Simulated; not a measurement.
Reactions of C3H7FZn (`C[CH](C)[Zn][F]`).

Isolated molecules relaxed with PBE0-D4/def2-TZVP; ΔE leaves out vibrations. CCSD(T)/CBS is the MP2 limit (def2-TZVPP, def2-QZVPP) plus CCSD(T) − MP2 in def2-TZVPP, frozen cores. This one scheme is used for every species, atoms too. For atomizations the MP2-based limit and the directly extrapolated one differ by several kJ/mol either way, and by 10 to 25 for some Ge, Se and Sn compounds, so smaller differences from it don't rank the levels. Functionals use def2-TZVPP. B3LYP here is the variant with VWN-RPA as its local correlation; programs differ in this. No spin–orbit coupling; open shells (•) take unrestricted orbitals. Spin–orbit coupling would lower the free atoms: a little for C, F. def2 core potentials past Kr. For Ge, In outer-core shells are correlated without core-valence functions, so the limit isn't a true one: a few kJ/mol of doubt a bond, and 10 to 20 or more in all where bonds break to atoms. Scalar relativity is left out up to krypton. One conformer a species, not always the lowest.

```
                                                                                   reaction  CCSD(T)/CBS(def2) (kJ/mol)
                      `C[CH](C)[Zn][F]` + `C[O][Ge][F]` → `C[O][Zn][F]` + `C[CH](C)[Ge][F]`                          84
                                           `C[CH](C)[Zn][F]` → 3 C• + F• + 7 H• + Zn (atom)                           ?
                                          `C[CH](C)[Zn][F]` + H₂S → `C[CH](S)[Zn][F]` + CH₄                           ?
                                             `C[CH](C)[Zn][F]` + H₂ → `C[CH2][Zn][F]` + CH₄                         -75
`C[CH](C)[Zn][F]` + `[OH][Al]([OH])[O][SiH3]` → `C[O][Al]([OH])[O][SiH3]` + `C[CH2][Zn][F]`                           ?
                    `C[CH](C)[Zn][F]` + `C[S][Zn][Cl]` → `C[S][Zn][CH](C)C` + `[F][Zn][Cl]`                          21
                                    `C[CH](C)[Zn][F]` → `C[CH2][Zn][F]` + `[CH2]` (triplet)                         428
                                                    `C[CH](C)[Zn][F]` → `[F][ZnH]` + `C=CC`                         102
                                    `C[CH](C)[Zn][F]` + `BCCl` → `B[CH](Cl)[Zn][F]` + `CCC`                         -57
                   `C[CH](C)[Zn][F]` + `[NH2][InH][Cl]` → `CC(C)[NH][InH][Cl]` + `[F][ZnH]`                          21
```

Fill in the missing values. (Estimate.)

The program gave: `C[CH](C)[Zn][F]` → 3 C• + F• + 7 H• + Zn (atom): +4346.2 kJ/mol; `C[CH](C)[Zn][F]` + H₂S → `C[CH](S)[Zn][F]` + CH₄: -2.5 kJ/mol; `C[CH](C)[Zn][F]` + `[OH][Al]([OH])[O][SiH3]` → `C[O][Al]([OH])[O][SiH3]` + `C[CH2][Zn][F]`: +55.1 kJ/mol.

Largest T1 diagnostic: 0.018, for `[F][ZnH]`.

Wall-clock times of runs on species here (2 to 16 atoms): PBE0-D4/def2-TZVPP single point (22 runs), 0.05 to 12 s each on 2 to 8 threads, plus one NVIDIA H100 GPU for 3 of the runs; CCSD(T)/def2-TZVPP single point (13 runs), 0.1 s to 3.9 min each on 2 to 4 threads, plus one NVIDIA H100 GPU for 3 of the runs; MP2/def2-QZVPP single point (8 runs), 3.4 to 39 s each on 2 to 4 threads, plus one NVIDIA H100 GPU for 2 of the runs; PBE0-D4/def2-TZVP vibrational analysis (17 runs), 0.15 s to 3.3 min each on 2 to 8 threads, plus one NVIDIA H100 GPU for 2 of the runs. They ran on various AMD EPYC, Arm Neoverse and Intel Xeon processors (where recorded). Some hosts and some GPUs were shared, so the times are rough. The program was a development build.
